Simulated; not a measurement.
The numbers below are computed, except where a source is named.
Species: Si4+. Configuration: [Ne].

Level of theory: Dirac Kohn-Sham, LDA (Slater exchange, Perdew-Wang correlation), spin-unpolarised, spherical densities, finite nucleus; Fermi nuclear charge, rms radius 3.1224 fm (a radial shooting solver on a logarithmic mesh with Libxc functionals).

Energy parts (eV):
total: -7756.078
kinetic: 7773.449
electron-nucleus: -18004.451
Hartree: 2976.134
exchange-correlation: -501.210

Orbitals (lengths in bohr, moments of r in powers of bohr; r(90%) holds 90 % of the orbital's charge):
orbital  occ.  eigenvalue (eV)  r(90%)      <r^4>  <1/r>
1s1/2       2        -1833.407   0.199  0.0007286  13.60
2s1/2       2        -191.6044   0.891     0.2677  2.589
2p1/2       2        -149.0106   0.889     0.2715  2.490
2p3/2       4        -148.3517   0.892     0.2753  2.477

The highest occupied level is 2p3/2 at -148.35 eV. The density falls to 0.001 e/bohr^3 at r = 1.79 bohr. Summed over all electrons, <r^2> = 2.926 bohr^2, which gives a Langevin (diamagnetic) susceptibility term of -2.32 x 10^-6 cm^3/mol. The electron density at the nucleus is 1883 e/bohr^3. For comparison, the ionisation energy in NIST's Atomic Spectra Database is 166.77 eV (measured). In exact Kohn-Sham theory the highest level is minus the ionisation energy, but local and semilocal functionals leave it too shallow, through self-interaction and a potential that decays too fast; potentials with the right tail come closer.

The run behind this took 0.06 s (wall time) on one thread (processor not recorded).
